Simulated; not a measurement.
All-electron atom: Es+ in [Rn] 5f11 7d1 (not the ground configuration).

Method: Dirac Kohn-Sham, BLYP, spin-unpolarised, spherical densities, point nucleus; open shells fill j = l - 1/2 first; computed with a radial shooting solver on a logarithmic mesh with Libxc functionals.

Energy parts (eV):
part                       energy
total                  -925406.25
kinetic                1191120.22
electron-nucleus      -2441855.45
Hartree                 340345.84
exchange-correlation    -15016.86

Orbitals (lengths in bohr, moments of r in powers of bohr; r(max) is where P^2 peaks):
1s1/2: occ. 2; eigenvalue (eV) -138992.8; r(max) 0.007033; <r> 0.01216; <r^2> 0.0002104; <1/r> 142.0
2s1/2: occ. 2; eigenvalue (eV) -26715.19; r(max) 0.04315; <r> 0.05020; <r^2> 0.003062; <1/r> 36.48
2p1/2: occ. 2; eigenvalue (eV) -25805.41; r(max) 0.03011; <r> 0.04023; <r^2> 0.002075; <1/r> 36.29
2p3/2: occ. 4; eigenvalue (eV) -20246.39; r(max) 0.04002; <r> 0.05148; <r^2> 0.003233; <1/r> 24.82
3s1/2: occ. 2; eigenvalue (eV) -6903.050; r(max) 0.1224; <r> 0.1313; <r^2> 0.01990; <1/r> 13.12
3p1/2: occ. 2; eigenvalue (eV) -6492.348; r(max) 0.1128; <r> 0.1228; <r^2> 0.01775; <1/r> 12.99
3p3/2: occ. 4; eigenvalue (eV) -5186.698; r(max) 0.1323; <r> 0.1430; <r^2> 0.02379; <1/r> 9.940
3d3/2: occ. 4; eigenvalue (eV) -4561.459; r(max) 0.1011; <r> 0.1227; <r^2> 0.01768; <1/r> 9.845
3d5/2: occ. 6; eigenvalue (eV) -4309.133; r(max) 0.1062; <r> 0.1285; <r^2> 0.01926; <1/r> 9.284
4s1/2: occ. 2; eigenvalue (eV) -1837.498; r(max) 0.2716; <r> 0.2835; <r^2> 0.09093; <1/r> 5.621
4p1/2: occ. 2; eigenvalue (eV) -1649.106; r(max) 0.2670; <r> 0.2808; <r^2> 0.08994; <1/r> 5.498
4p3/2: occ. 4; eigenvalue (eV) -1296.285; r(max) 0.3039; <r> 0.3193; <r^2> 0.1159; <1/r> 4.455
4d3/2: occ. 4; eigenvalue (eV) -1004.526; r(max) 0.2906; <r> 0.3133; <r^2> 0.1131; <1/r> 4.282
4d5/2: occ. 6; eigenvalue (eV) -941.6723; r(max) 0.3008; <r> 0.3244; <r^2> 0.1210; <1/r> 4.084
4f5/2: occ. 6; eigenvalue (eV) -557.1755; r(max) 0.2515; <r> 0.3076; <r^2> 0.1101; <1/r> 3.843
4f7/2: occ. 8; eigenvalue (eV) -539.8327; r(max) 0.2559; <r> 0.3129; <r^2> 0.1138; <1/r> 3.769
5s1/2: occ. 2; eigenvalue (eV) -427.3922; r(max) 0.5537; <r> 0.5778; <r^2> 0.3736; <1/r> 2.545
5p1/2: occ. 2; eigenvalue (eV) -350.4689; r(max) 0.5658; <r> 0.5962; <r^2> 0.3995; <1/r> 2.428
5p3/2: occ. 4; eigenvalue (eV) -259.8654; r(max) 0.6397; <r> 0.6776; <r^2> 0.5156; <1/r> 2.029
5d3/2: occ. 4; eigenvalue (eV) -148.7887; r(max) 0.6785; <r> 0.7430; <r^2> 0.6273; <1/r> 1.809
5d5/2: occ. 6; eigenvalue (eV) -135.3947; r(max) 0.7017; <r> 0.7710; <r^2> 0.6756; <1/r> 1.729
5f5/2: occ. 6; eigenvalue (eV) -15.4727; r(max) 0.8407; <r> 1.132; <r^2> 1.589; <1/r> 1.192
5f7/2: occ. 5; eigenvalue (eV) -13.6891; r(max) 0.8590; <r> 1.177; <r^2> 1.731; <1/r> 1.151
6s1/2: occ. 2; eigenvalue (eV) -68.0785; r(max) 1.165; <r> 1.279; <r^2> 1.831; <1/r> 1.054
6p1/2: occ. 2; eigenvalue (eV) -45.4963; r(max) 1.265; <r> 1.430; <r^2> 2.303; <1/r> 0.9304
6p3/2: occ. 4; eigenvalue (eV) -31.6892; r(max) 1.485; <r> 1.706; <r^2> 3.288; <1/r> 0.7551
7d3/2: occ. 1; eigenvalue (eV) -3.3746; r(max) 7.037; <r> 7.733; <r^2> 66.22; <1/r> 0.1602
7d5/2: occ. 0; eigenvalue (eV) -3.2850; r(max) 7.199; <r> 7.867; <r^2> 68.73; <1/r> 0.1590

The highest occupied level is 7d3/2 at -3.375 eV. The density falls to 0.001 e/bohr^3 at r = 3.59 bohr. Summed over all electrons, <r^2> = 120.0 bohr^2, which gives a Langevin (diamagnetic) susceptibility term of -95 x 10^-6 cm^3/mol.

Run time: the calculation behind this took 0.34 s of wall time on one thread (processor not recorded).
